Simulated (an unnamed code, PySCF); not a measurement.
Energy difference R1 → P1 + P2, each structure at its B3LYP-D3(BJ)/def2-TZVP stationary point, reached from a drawn start (curvature not checked).
R1, FH7OSi2 (SMILES F.[SiH3]O[SiH3]) (charge 0, multiplicity 1, Z-matrix in Å and degrees):
```
O
Si 1 1.6645
Si 1 1.6645 2 135.37
H 2 1.4734 1 107.04 3 -180.00
H 3 1.4734 1 107.04 2 180.00
H 3 1.4791 5 110.94 1 -119.00
H 3 1.4791 5 110.94 6 -122.00
H 2 1.4791 4 110.94 1 119.00
H 2 1.4791 4 110.94 8 122.00
H 1 1.7338 2 112.31 4 0.00
F 10 0.9402 5 116.37 3 180.00
```
P1: FH3Si (SMILES F[SiH3]), charge 0, multiplicity 1.
P2: H4OSi (SMILES O[SiH3]), charge 0, multiplicity 1.

P less R. No zero-point or thermal terms. One arrangement of each flexible species, with no search for the lowest. No counterpoise correction.

Correlated levels freeze the cores.

Run with the unnamed code with Gaussian orbitals; PySCF for the D3/D4 terms. No computed number here is a measurement.

Q: What is the computed reaction energy (BHLYP-D3(BJ)/def2-TZVPPD)?

A: 1.4 kcal/mol

Q: Give the reaction energy at the level PBE0-D4/def2-TZVPPD.

A: 1.3 kcal/mol

Q: What is the computed reaction energy (B2PLYP/def2-TZVPPD)?

A: -0.8 kcal/mol
